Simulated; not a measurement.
Geometry optimisation, DFT PBE, scalar-relativistic, plane waves, PAW.

The input (input.yaml):

```yaml
crystal:
  lattice:
    - [8.591347, 0.0, 0.0]
    - [0.0, 8.591347, 0.0]
    - [0.0, 0.0, 17.05]
  atoms:
    - { symbol: Al, position: [0.0, 0.0, 0.05865103] }
    - { symbol: Al, position: [0.33333335, 0.0, 0.05865103] }
    - { symbol: Al, position: [0.6666667, 0.0, 0.05865103] }
    - { symbol: Al, position: [0.0, 0.33333335, 0.05865103] }
    - { symbol: Al, position: [0.33333335, 0.33333335, 0.05865103] }
    - { symbol: Al, position: [0.6666667, 0.33333335, 0.05865103] }
    - { symbol: Al, position: [0.0, 0.6666667, 0.05865103] }
    - { symbol: Al, position: [0.33333335, 0.6666667, 0.05865103] }
    - { symbol: Al, position: [0.6666667, 0.6666667, 0.05865103] }
    - { symbol: Al, position: [0.16666667, 0.16666667, 0.17741935] }
    - { symbol: Al, position: [0.50000002, 0.16666667, 0.17741935] }
    - { symbol: Al, position: [0.83333337, 0.16666667, 0.17741935] }
    - { symbol: Al, position: [0.16666667, 0.50000002, 0.17741935] }
    - { symbol: Al, position: [0.50000002, 0.50000002, 0.17741935] }
    - { symbol: Al, position: [0.83333337, 0.50000002, 0.17741935] }
    - { symbol: Al, position: [0.16666667, 0.83333337, 0.17741935] }
    - { symbol: Al, position: [0.50000002, 0.83333337, 0.17741935] }
    - { symbol: Al, position: [0.83333337, 0.83333337, 0.17741935] }
    - { symbol: Al, position: [0.0, 0.0, 0.29618768] }
    - { symbol: Al, position: [0.33333335, 0.0, 0.29618768] }
    - { symbol: Al, position: [0.6666667, 0.0, 0.29618768] }
    - { symbol: Al, position: [0.0, 0.33333335, 0.29618768] }
    - { symbol: Al, position: [0.33333335, 0.33333335, 0.29618768] }
    - { symbol: Al, position: [0.6666667, 0.33333335, 0.29618768] }
    - { symbol: Al, position: [0.0, 0.6666667, 0.29618768] }
    - { symbol: Al, position: [0.33333335, 0.6666667, 0.29618768] }
    - { symbol: Al, position: [0.6666667, 0.6666667, 0.29618768] }
    - { symbol: Si, position: [0.83333337, 0.83333337, 0.36950147] }
    - { symbol: H, position: [0.77777781, 0.55555558, 0.34134897] }
    - { symbol: H, position: [0.91884781, 0.97128375, 0.41013724] }
    - { symbol: H, position: [0.67110652, 0.83838072, 0.41013724] }
    - { symbol: H, position: [0.83333337, 0.83333337, 0.46803519] }
basis:
  ecutwfc: 420.0
kpoints:
  mp_grid: { grid: [3, 3, 1] }
hamiltonian:
  xc: pbe
  pseudopotentials: { kind: paw, paw: { folder: soft_1 } }
scf:
  occupations: { method: fermi_dirac, width: 0.05 }
  lower_state_search: "off"
relax:
  f_tol: 0.03
  max_steps: 60
  adjacent_minimum: "off"
  constraints: [{ sites: [0, 1, 2, 3, 4, 5, 6, 7, 8] }]
output:
  write_density: true
  write_potential: true
  elf: true
  volumetric_format: npy
```

Launched with:

```bash
$ dft run input.yaml --threads 4 --pin off --max-ram 10240MiB --backend cpu --events-out ev --progress --plain --runs-dir out
```

Question: Where does it end, and by what steps?

Answer: The forces met the threshold. Limits of this set-up: coarse k mesh, thin slab, slab without dipole correction, odd electron count without spin, no dispersion correction for a molecule that may bind weakly. After 22 steps the energy has fallen by 3.657 eV; H32 moved furthest, 3.03 Å. Parted: Al19–Si28 (2.38 → 3.68 Å), Al21–Si28 (2.38 → 4.53 Å), Al27–Si28 (2.38 → 3.72 Å). Joined: Al24–H29 (2.27 → 1.79 Å).

| step | energy less start (eV) | largest force component (eV/Å) | accepted |
| --- | --- | --- | --- |
| 0 | 0.0000 | 4.129 | yes |
| 1 | -1.3595 | 3.255 | yes |
| 2 | -2.0331 | 0.702 | yes |
| 3 | -2.3895 | 0.440 | yes |
| 4 | -2.6719 | 0.420 | yes |
| 5 | -2.8792 | 0.237 | yes |
| 6 | -3.0167 | 0.300 | yes |
| 7 | -3.1520 | 0.243 | yes |
| 8 | -3.2683 | 0.202 | yes |
| 9 | -3.3632 | 0.132 | yes |
| 10 | -3.4334 | 0.094 | yes |
| 11 | -3.4847 | 0.053 | yes |
| 12 | -3.5248 | 0.052 | yes |
| 13 | -3.5557 | 0.106 | yes |
| 14 | -3.5859 | 0.049 | yes |
| 15 | -3.6089 | 0.038 | yes |
| 16 | -3.6255 | 0.054 | yes |
| 17 | -3.6382 | 0.063 | yes |
| 18 | -3.6471 | 0.062 | yes |
| 19 | -3.6525 | 0.048 | yes |
| 20 | -3.6552 | 0.063 | yes |
| 21 | -3.6566 | 0.041 | yes |
| 22 | -3.6569 | 0.021 | yes |

```xyz
32
Lattice="8.5913 0.0000 0.0000 0.0000 8.5913 0.0000 0.0000 0.0000 17.0500" Properties=species:S:1:pos:R:3
Al 0.000 0.000 1.000
Al 2.864 0.000 1.000
Al 5.728 0.000 1.000
Al 0.000 2.864 1.000
Al 2.864 2.864 1.000
Al 5.728 2.864 1.000
Al 0.000 5.728 1.000
Al 2.864 5.728 1.000
Al 5.728 5.728 1.000
Al 1.439 1.442 3.086
Al 4.296 1.412 3.073
Al 7.156 1.410 3.081
Al 1.447 4.294 3.120
Al 4.325 4.287 3.156
Al 7.148 4.296 3.187
Al 1.428 7.157 3.119
Al 4.279 7.186 3.073
Al 7.147 7.164 3.135
Al -0.010 0.062 5.189
Al 2.876 0.009 5.213
Al 5.715 0.012 5.256
Al 0.033 2.789 5.192
Al 2.863 2.840 5.224
Al 5.736 2.853 5.271
Al 0.027 5.768 5.176
Al 2.899 5.761 5.197
Al 5.646 5.752 5.253
Si 8.466 5.937 7.670
H 5.800 4.313 6.309
H 9.466 6.911 8.221
H 7.105 6.373 8.134
H 8.744 4.599 8.292
```

Run time: 3.8 min on 4 threads of Arm Neoverse V2, with other jobs on the host, peak memory 2.3 GiB.
